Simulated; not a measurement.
Values are calculated unless marked as measured or tabulated.
All-electron atom: No58+ in [Kr] 4d8.

Code: a radial shooting solver on a logarithmic mesh with Libxc functionals. Model: scalar-relativistic Kohn-Sham, LDA (Slater exchange, VWN5 correlation), spin-polarised, spherical densities, finite nucleus; open shells are filled with parallel spins first (spin-orbit coupling, left out, can overturn this in heavy ions); Fermi nuclear charge, rms radius 5.9 fm (estimated from 0.836 A^(1/3) + 0.57 fm).

Energy parts (eV):
part                       energy
total                  -923832.60
kinetic                1156945.54
electron-nucleus      -2246838.80
Hartree                 177476.35
exchange-correlation    -11415.69

Orbitals (lengths in bohr, moments of r in powers of bohr):
| orbital | occ. | eigenvalue (eV) | <r^4> |
|---|---|---|---|
| 1s up | 1 | -153009.5 | 1.108e-07 |
| 1s down | 1 | -153009.3 | 1.108e-07 |
| 2s up | 1 | -32369.28 | 0.00001433 |
| 2s down | 1 | -32366.08 | 0.00001433 |
| 2p up | 3 | -26427.79 | 0.00001471 |
| 2p down | 3 | -26424.86 | 0.00001470 |
| 3s up | 1 | -10712.99 | 0.0004861 |
| 3s down | 1 | -10710.80 | 0.0004858 |
| 3p up | 3 | -9088.870 | 0.0006225 |
| 3p down | 3 | -9086.519 | 0.0006219 |
| 3d up | 5 | -7924.147 | 0.0004783 |
| 3d down | 5 | -7921.127 | 0.0004779 |
| 4s up | 1 | -4843.866 | 0.007390 |
| 4s down | 1 | -4837.079 | 0.007394 |
| 4p up | 3 | -4262.262 | 0.009869 |
| 4p down | 3 | -4255.627 | 0.009881 |
| 4d up | 5 | -3802.167 | 0.01034 |
| 4d down | 3 | -3795.469 | 0.01036 |

The highest occupied level is 4d down at -3795.5 eV. Summed over all electrons, <r^2> = 1.667 bohr^2, which gives a Langevin (diamagnetic) susceptibility term of -1.32 x 10^-6 cm^3/mol.

Timing: the calculation behind this needed 0.19 s of wall time on one thread (processor not recorded).
